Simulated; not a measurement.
`[NH2][Ti]([OH])([Cl])[Cl]` + CH₄ → `[CH3][Ti]([OH])([Cl])[Cl]` + NH₃  (formal exchange of groups at a Ti–N bond)

Isolated molecules relaxed with PBE0-D4/def2-TZVP; ΔE leaves out vibrations. CBS: MP2 limit from def2 TZ/QZ plus the TZ coupled-cluster correction, frozen cores. This one scheme is used for every species. DFT in def2-TZVPP. B3LYP here is the variant with VWN-RPA as its local correlation; programs differ in this. For Ti outer-core shells are correlated without core-valence functions, which leaves a few kJ/mol of doubt a bond. Scalar relativity is left out up to krypton. Each species was taken in one conformer, which may not be the lowest.

**Question.** Is it downhill or uphill in electronic energy at CCSD(T)/CBS, and by how much? (An estimate is asked.)

**Answer.** Computed: Uphill: ΔE = +1.04 eV.

**Question.** What do these levels give: PBE0-D4, B3LYP-D4, r2SCAN0-D4, ωB97X-V, r2SCAN, r2SCANh, LC-ωPBE, RPA@PBE/def2-TZVPP, HF/def2-SVP, SCS-MP2/def2-TZVPP, MP2/def2-QZVPP, CCSD/CBS(def2)? (Best estimate.)

**Answer.** Computed: PBE0-D4 1.07, B3LYP-D4 1.12, r2SCAN0-D4 1.07, ωB97X-V 1.07, r2SCAN 1.12, r2SCANh 1.10, LC-ωPBE 1.07, RPA@PBE/def2-TZVPP 1.07, HF/def2-SVP 1.11, SCS-MP2/def2-TZVPP 1.06, MP2/def2-QZVPP 1.08, CCSD/CBS(def2) 0.97 eV.

Largest T1 diagnostic among the species: 0.024, so the coupled-cluster value is less sure than usual.

From r2SCAN to r2SCAN0 (25 % exact exchange), in def2-TZVPP and without D4, ΔE moves by −0.05 eV. In def2-TZVPP, CCSD(T) changes the Hartree–Fock value by +0.04 eV (the triples alone add +0.07 eV) and MP2 changes it by +0.06 eV.

Wall times of runs on species here (4 to 9 atoms): LC-wPBE/def2-TZVPP single point (2 runs), 0.75 to 2.9 s each; B3LYP-D4/def2-TZVPP single point (4 runs), 0.4 to 5.5 s each; PBE0-D4/def2-TZVP relaxation (4 runs), 0.85 to 48 s each; CCSD(T)/def2-TZVPP single point (4 runs), 0.55 s to 3.2 min each. They ran on 2 to 4 threads of AMD EPYC 7R13 or Intel Xeon Platinum 8488C (where recorded). Some hosts were shared, so the times are rough. The program was a development build.
